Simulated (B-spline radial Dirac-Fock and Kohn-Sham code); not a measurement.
# Compton profile of At⁵⁺

System: At⁵⁺, [Xe] 4f14 5d10 6s2.

The run's input, task.json:

```json
{"items": [{
  "Z": 85,
  "q": 5,
  "cfg": [[1, 0, 2], [2, 0, 2], [2, 1, 6], [3, 0, 2], [3, 1, 6], [3, 2, 10], [4, 0, 2], [4, 1, 6], [4, 2, 10], [4, 3, 14], [5, 0, 2], [5, 1, 6], [5, 2, 10], [6, 0, 2]],
  "A": 210,
  "rrms": 5.5391,
  "do": ["scatter"],
  "s": [0.0, 0.05, 0.1, 0.15, 0.2, 0.25, 0.3, 0.35, 0.4, 0.45, 0.5, 0.6, 0.7, 0.8, 0.9, 1.0, 1.1, 1.2, 1.4, 1.6, 1.8, 2.0, 2.5, 3.0, 3.5, 4.0, 5.0, 6.0],
  "pz": [0, 0.1, 0.2, 0.3, 0.4, 0.5, 0.6, 0.8, 1.0, 1.2, 1.4, 1.6, 1.8, 2.0, 2.5, 3.0, 4.0, 5.0, 7.0, 10.0, 15.0, 20.0, 30.0, 40.0, 60.0, 100.0],
  "hv_scatter": [2000, 5000, 8047.8, 10000, 30000, 100000, 500000, 1000000]
}]}
```

Command: `python xray_run.py task.json out`

Model: the impulse approximation on configuration-average Dirac-Fock orbitals. Program: a radial atomic solver. pz is in atomic units of momentum; subshell profiles are per electron, for a selection of subshells; open shells are spread over both j values by their weights.

```tsv
pz	J total	J 4p3/2	J 4d3/2	J 5d3/2	J 6s1/2
0	8.102	0.0904	0.0674	0.182	0.672
0.1	8.070	0.0904	0.0674	0.182	0.657
0.2	7.976	0.0904	0.0674	0.182	0.615
0.3	7.832	0.0904	0.0674	0.182	0.550
0.4	7.653	0.0904	0.0674	0.182	0.471
0.5	7.456	0.0904	0.0674	0.182	0.387
0.6	7.257	0.0903	0.0674	0.182	0.305
0.8	6.894	0.0903	0.0674	0.181	0.173
1	6.597	0.0901	0.0674	0.179	0.0961
1.2	6.341	0.0898	0.0674	0.175	0.0644
1.4	6.083	0.0893	0.0674	0.168	0.0572
1.6	5.794	0.0886	0.0673	0.157	0.0568
1.8	5.469	0.0876	0.0673	0.144	0.0544
2	5.119	0.0864	0.0671	0.129	0.0480
2.5	4.264	0.0819	0.0666	0.0883	0.0254
3	3.594	0.0753	0.0654	0.0532	0.0107
4	2.832	0.0577	0.0603	0.0153	0.00545
5	2.404	0.0386	0.0515	0.00600	0.00468
7	1.683	0.0133	0.0292	0.00493	0.00117
10	0.9628	0.00620	0.00786	0.00187	0.000576
15	0.4746	0.00402	0.00241	0.000331	0.000147
20	0.2686	0.00108	0.00213	0.000299	5.35e-05
30	0.1058	0.000401	0.000675	0.000103	2.78e-05
40	0.04997	0.000289	0.000161	2.48e-05	5.24e-06
60	0.01617	6.72e-05	1.19e-05	1.84e-06	1.64e-06
100	0.003602	4.13e-06	< 1e-6	< 1e-6	< 1e-6
```

J(0) = 8.102. The 6s1/2 subshell gives the largest part, 17 %.

Mean momentum ⟨p⟩ by subshell (a.u.): 1s1/2 96.3, 2s1/2 34.3, 2p1/2 44.8, 2p3/2 37.7, 3s1/2 17.2, 3p1/2 20.5, 3p3/2 18.3, 3d3/2 22.1, 3d5/2 21.4, 4s1/2 9.05, 4p1/2 10.2, 4p3/2 9.28, 4d3/2 10.4, 4d5/2 10.1, 4f5/2 10.7, 4f7/2 10.6, 5s1/2 4.17, 5p1/2 4.44, 5p3/2 4.02, 5d3/2 3.94, 5d5/2 3.80, 6s1/2 1.77.

Values without a named source are computed, but for edge energies of neutral atoms, which are taken from tables.
